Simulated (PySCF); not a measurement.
Input for PySCF:
```python
from pyscf import gto, scf, dft

mol = gto.M(
    atom='''
Si    0.25525364    0.24331611    0.24315598
F    -0.69074141   -0.73372896    1.06805322
F    -0.73927609    1.06837931   -0.68429241
F     1.03295628   -0.71314208   -0.76200346
''',
    basis='6-31g**',
    spin=1,
    verbose=4,
)

mf = dft.UKS(mol)
mf.xc = 'tpss'
mf.kernel()
```

Problem. What does this run give for the nuclear repulsion energy, number of basis functions, total energy, dipole moment?

Solution. 
```json
{
 "nuclear_repulsion_energy": "176.9054 Eh",
 "number_of_basis_functions": "60",
 "total_energy": "-589.1480 Eh",
 "dipole_moment": "1.56 D"
}
```

These values belong to the state on which the SCF converged, which isn't shown to be the lowest.
